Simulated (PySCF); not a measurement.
Geometry (Å), X unknown:
| atom | x | y | z |
| --- | --- | --- | --- |
| X1 | 0.19 | 0.74 | 1.04 |
| C2 | 1.94 | 0.44 | -0.22 |
| H3 | 2.46 | -0.48 | 0.08 |
| H4 | 2.63 | 1.28 | -0.11 |
| H5 | 1.63 | 0.35 | -1.27 |
| C6 | -0.65 | 2.30 | -0.22 |
| H7 | -1.69 | 2.49 | 0.08 |
| H8 | -0.63 | 1.99 | -1.27 |
| H9 | -0.07 | 3.22 | -0.10 |
| C10 | -0.97 | -0.86 | 0.09 |
| C11 | -0.58 | -2.25 | 0.57 |
| H12 | -0.82 | -0.75 | -1.00 |
| H13 | -2.03 | -0.64 | 0.30 |
| H14 | -1.19 | -3.03 | 0.08 |
| H15 | 0.47 | -2.48 | 0.35 |
| H16 | -0.72 | -2.36 | 1.65 |

Total charge 0, multiplicity 1, PBE0-D3(BJ)/def2-SVP geometry.

GIAO shieldings of the other atoms, PBE0, x2c-TZVPall-2c with free s on X and pcSseg-1 elsewhere, two-component X2C with screened spin–orbit coupling, gas phase (PySCF).

| atoms | spin-free (ppm) | with spin–orbit (ppm) |
| --- | --- | --- |
| C2/C6 | 178.7 | 186.6 |
| C10 | 161.3 | 169.2 |
| C11 | 170.9 | 170.8 |
| H3/H4/H5/H7/H8/H9 | 30.75 | 30.46 |
| H12/H13 | 30.21 | 29.90 |
| H14/H15/H16 | 30.03 | 30.03 |

The difference holds spin–orbit coupling.

What is X, and roughly what is its own shielding with spin–orbit coupling?

## Answers

X is antimony (Sb); σ = 3394 ppm at X1. The compound is SMILES C[CH2][Sb]([CH3])[CH3], C$_{4}$H$_{11}$Sb.

Time and hardware: of two timed runs behind this (inputs of 16 atoms), the shorter took 55 s of wall time and the longer 2.9 min, on one thread of Arm Neoverse V2. The hosts were shared with other jobs.
